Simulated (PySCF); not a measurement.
C5H5B.
Atom-mapped SMILES: `[BH2:1][C:2]#[C:3][C:4]#[C:5][CH3:6]` (hydrogens: H7, H8 on B1; H9, H10, H11 on C6)

Method used: core-valence-separated Tamm–Dancoff BHandHLYP/aug-pcX-1 (pcseg-1 on H) in PySCF, non-relativistic, gas phase, PBE0-D3(BJ)/def2-SVP geometry.

Computed boron K-edge spectrum, Gaussian lines of 0.3 eV full width, highest printed point 100; it ends one width below the last computed root. The energies are unshifted.

photon energy (eV), absorption and a bar:
```
    185.0          1 
    185.2         29 #########
    185.4        100 ##############################
    185.6         29 #########
    185.8          1 
    186.0          0 
    186.2          0 
    186.4          0 
    186.6          0 
    186.8          0 
    187.0          0 
    187.2          0 
    187.4          0 
    187.6          0 
    187.8          0 
    188.0          0 
    188.2          0 
    188.4          0 
    188.6          0 
    188.8          0 
    189.0          0 
    189.2          0 
    189.4          0 
    189.6          0 
    189.8          0 
    190.0          0 
    190.2          3 #
    190.4          4 #
    190.6          0 
    190.8          0 
    191.0          0 
    191.2          1 
    191.4          7 ##
    191.6          6 ##
    191.8          3 #
    192.0         20 ######
    192.2         17 #####
```

Assign the maxima to core holes.

4 maxima:
- 185.4 eV: B1 (three-coordinate boron), 185.40 eV, f = 0.081, 100 % of the height at the exact maximum
- 190.3 eV: B1 (three-coordinate boron), 190.33 eV, f = 0.004, 100 % of the height at the exact maximum
- 191.5 eV: B1 (three-coordinate boron), 191.51 eV, f = 0.004, 53 % of the height at the exact maximum; B1 (three-coordinate boron), 191.45 eV, f = 0.003, 47 % of the height at the exact maximum
- 192.1 eV: B1 (three-coordinate boron), 192.07 eV, f = 0.019, sum of 2, 99 % of the height at the exact maximum

Roots within 0.03 eV on the same or equivalent atoms count as one line; shares under 12 % aren't listed.

Vibrational structure and lifetime widths aren't in the curve. The ionisation threshold wasn't computed; near and above it a finite basis only mimics Rydberg series and continuum.

Timing: the PySCF run behind this (11 atoms in its input) needed 14 s of wall time on one thread of AMD EPYC 7B13, with a peak memory of 0.87 GiB. The host was shared, so the time is rough.
